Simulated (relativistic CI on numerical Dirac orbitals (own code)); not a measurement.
Radial parameters of Ra⁷⁷⁺

Calculated at this level of theory: Dirac-Coulomb-Breit CI, separate exchange-only KLI orbitals for each configuration, model QED (radiative potential, 1s self-energy scaled to tabulated hydrogen-like ionisation energies), unscaled Slater integrals (own radial code, finite nucleus).

Slater integrals F^k, G^k are unscaled and averaged over j, outside the closed core [Ne]; ζ comes from projecting the Hamiltonian with its Breit term on Σ l·s of the shell.

- 3p: ζ(3p) = 4.6396e+06 cm⁻¹; <r>(3p) = 0.1438, <r^2>(3p) = 0.02409 (bohr units).
- 3d: ζ(3d) = 604580 cm⁻¹; <r>(3d) = 0.1283, <r^2>(3d) = 0.01895 (bohr units).
- 4p: ζ(4p) = 1.9007e+06 cm⁻¹; <r>(4p) = 0.2716, <r^2>(4p) = 0.08418 (bohr units).

Averages of the first 10 configurations, taken without configuration mixing, which lowers the lowest level and can move excited configurations by several eV; other configurations of the list can lie among them:

| Configuration | Parity | States | Average energy above the lowest level (eV) |
| --- | --- | --- | --- |
| 3s | even | 2 | 0.1 |
| 3p | odd | 6 | 787.9 |
| 3d | even | 10 | 1419.6 |
| 4s | even | 2 | 4994.0 |
| 4p | odd | 6 | 5316.8 |
| 4d | even | 10 | 5571.0 |
| 4f | odd | 14 | 5668.2 |
| 5s | even | 2 | 7206.0 |
| 5p | odd | 6 | 7367.8 |
| 5d | even | 10 | 7494.9 |

The calculation behind this needed 0.93 s (wall time) on one thread (processor not recorded).
